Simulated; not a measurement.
Isolated molecules relaxed with PBE0-D4/def2-TZVP; ΔE leaves out vibrations. CCSD(T)/CBS is the MP2 limit (def2-TZVPP, def2-QZVPP) plus CCSD(T) − MP2 in def2-TZVPP, frozen cores. This one scheme is used for every species. DFT in def2-TZVPP. B3LYP here is the variant with VWN-RPA as its local correlation; programs differ in this. For Ge outer-core shells are correlated without core-valence functions, which leaves a few kJ/mol of doubt a bond. Scalar relativity is left out up to krypton. One conformer a species, not always the lowest.

Reaction (substitution at a C–C bond): `CC[O][GeH]([F])[F]` + `C#CCO` → `C#CCOC` + `C[O][GeH]([F])[F]`

```json
{"level": "B3LYP-D4", "ΔE (kcal/mol)": "11.0"}
{"level": "r2SCANh-D4", "ΔE (kcal/mol)": "12.3"}
{"level": "RPA@PBE/def2-TZVPP", "ΔE (kcal/mol)": "11.0"}
{"level": "HF/def2-SVP", "ΔE (kcal/mol)": "9.5"}
{"level": "MP2/def2-SVP", "ΔE (kcal/mol)": "11.6"}
{"level": "SCS-MP2/def2-TZVPP", "ΔE (kcal/mol)": "11.9"}
{"level": "SCS-MP2/def2-QZVPP", "ΔE (kcal/mol)": "12.2"}
{"level": "CCSD/CBS(def2)", "ΔE (kcal/mol)": "12.5"}
```

Problem. What does CCSD(T)/CBS give? (An estimate is asked.)

Solution. The calculation gave: +12.6 kcal/mol. The listed levels differ from it by -1.6, -0.3, -1.6, -3.1, -1.0, -0.7, -0.4, -0.1 kcal/mol.

Largest T1 diagnostic among the species: 0.012.

From BLYP to BHLYP (50 % exact exchange), in def2-TZVPP and without D4, ΔE moves by +0.7 kcal/mol. In def2-TZVPP, CCSD(T) changes the Hartree–Fock value by +1.6 kcal/mol (the triples alone add +0.0 kcal/mol) and MP2 changes it by +2.3 kcal/mol. Leaving LDA and LC-ωPBE aside and taking each functional with its dispersion term where it has one, the values, not all of them listed here, spread over 2.3 kcal/mol, from BLYP-D4 to PBE-QIDH.

CCSD(T)/CBS has its own doubt, a few kJ/mol and more with outer-core shells, so smaller differences from it don't rank the levels.

Wall times of runs on species here (8 to 12 atoms): BLYP-D4/def2-TZVPP single point (4 runs), 0.95 to 17 s each on 2 to 4 threads, plus one NVIDIA H100 GPU for one of the runs; PBE0-D4/def2-TZVP vibrational analysis (4 runs), 42 s to 3.4 min each on 2 to 4 threads, plus one NVIDIA H100 GPU for one of the runs. They ran on Arm Neoverse N1 or Arm Neoverse V1 (where recorded). Some hosts and some GPUs were shared, so the times are rough. The program was a development build.
